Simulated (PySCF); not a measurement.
CH$_{6}$AlO$_{2}$P, singlet, geometry from GFN2-xTB (such geometries of metal compounds can be far from the true shape).

Input for PySCF:
```python
from pyscf import gto, scf, dft
from pyscf.prop import polarizability

mol = gto.M(
    atom='''
Al   -0.40072380   -0.13351668    0.22931153
O    -1.70376520   -0.60689247    1.12069561
H    -2.48496654   -0.91511737    1.55682547
O    -0.00708539   -0.62066741   -1.30361833
C     0.26588114   -1.05822075   -2.60053752
H    -0.36951636   -1.90988189   -2.85597857
H     0.07775489   -0.25088792   -3.31259288
H     1.31327706   -1.36214016   -2.67795419
P     1.03867973    1.39480973    1.21101852
H     2.17279920    0.70603974    0.78286003
H     1.01138285    0.71536181    2.42711934
''',
    basis='6-31g',
    verbose=4,
)

mf = dft.RKS(mol)
mf.xc = 'pbe0'
mf.kernel()
alpha = mf.Polarizability().polarizability()[2, 2]
print('alpha_zz =', alpha)
```

### Question
Predict the HOMO-LUMO gap from PBE0/6-31G, polarisability in PySCF.

### Answer
6.86 eV

### Question
What dipole moment does PBE0/6-31G, polarisability give?

### Answer
2.67 D

### Question
What Mulliken (on the basis functions themselves) charges in atom order does PBE0/6-31G, polarisability give?

### Answer
Al1 1.33, O2 -0.96, H3 0.43, O4 -0.88, C5 -0.15, H6 0.16, H7 0.16, H8 0.16, P9 -0.25, H10 0.00, H11 0.00

### Question
What is the computed nuclear repulsion energy (PBE0/6-31G, polarisability)?

### Answer
271.6801 Eh

### Question
What is the computed polarisability along z (PBE0/6-31G, polarisability)?

### Answer
63.1 bohr³

### Question
Estimate the number of basis functions that PBE0/6-31G, polarisability returns for this input.

### Answer
65

### Question
Roughly what does it cost on one core?

### Answer
roughly 13 core-seconds.
